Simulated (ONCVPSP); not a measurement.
# Pseudopotentials across the periodic table

Generated with ld1.x 7.5 (TM, RRKJ, ultrasoft, PAW), atompaw 4.2 or ONCVPSP 4.0.1. The cutoff is in Ry: for ld1.x and atompaw files where the sum of valence levels is converged to 10 mRy in a Bessel basis, for ONCV files where the hardest occupied wave has 1 mHa per electron of residual kinetic energy. The error is the largest all-electron minus pseudo excitation energy over each file’s own test configurations (ionisations up to +4, promotions, holes and added fractions of an electron), all of which were solved. The labels leave out finer settings (local radius, basis sizes, second energies), which also bear on the numbers. Spin-polarised tests are not counted. The rows are a selection from randomly drawn settings: files with unsolved tests, undetermined cutoffs or missed reference levels are left out.

A true bound ghost makes a file unfit for plane-wave use even where its test errors are small: the radial tests pick states by their node count and pass the ghost by.

| element | potential | cutoff (Ry) | largest error (meV) | bound ghosts |
| --- | --- | --- | --- | --- |
| S | ONCV, PBE, scalar-relativistic, rc 1.15/1.40 (sp), local smoothed, core correction yes, reference 3s2 3p4, qcut 6.9/4.7, projectors 1/2 | 73 | -22 | s |
| I | ONCV, PBE, fully relativistic, rc 1.45/1.60/1.00 (spd), local smoothed, core correction yes, reference 4d10 5s2 5p5, qcut 3.5/4.9/8.5, projectors 2/2/2 | 405 | +2.6 | s, p3/2, p1/2 |
| Nd | ONCV, PBE, scalar-relativistic, rc 2.45/2.45/2.65 (spd), local smoothed, core correction yes, reference 5s2 5p6 5d1 6s2, qcut 3.9/5.5/3.6, projectors 2/1/2 | 12 | -39 | none |
| Hf | ONCV, LDA (Perdew-Zunger), fully relativistic, rc 1.80/2.30/2.90 (spd), local smoothed, core correction no, reference 5s2 5p6 5d2 6s1.75 6p0.25, qcut 7.9/6.6/4.6, projectors 2/2/2 | 40 | +9.2 | none |
| Ta | ONCV, PBE, scalar-relativistic, rc 1.75/1.95/1.75 (spd), local d, core correction yes, reference 5s2 5p6 5d3 6s1 6p1, qcut 6/7.3/8.5, projectors 2/3/0 | 29 | -11 | none |

Q: Fill in the row for U: ONCV, LDA (Perdew-Wang 92), scalar-relativistic, rc 2.75/2.70/4.00/1.55 (spdf), local f, core correction yes, reference 5f3 6s2 6p6 6d1.5 7s1.5, qcut 4.4/4.5/4.6/10.4, projectors 3/1/2/0.

A: cutoff 86 Ry, largest error -54 meV, bound ghosts: s, p.

Timing: 6 timed runs behind this took 2.6 to 8.4 s of wall time each (median 5.9 s), on one thread (processor not recorded).
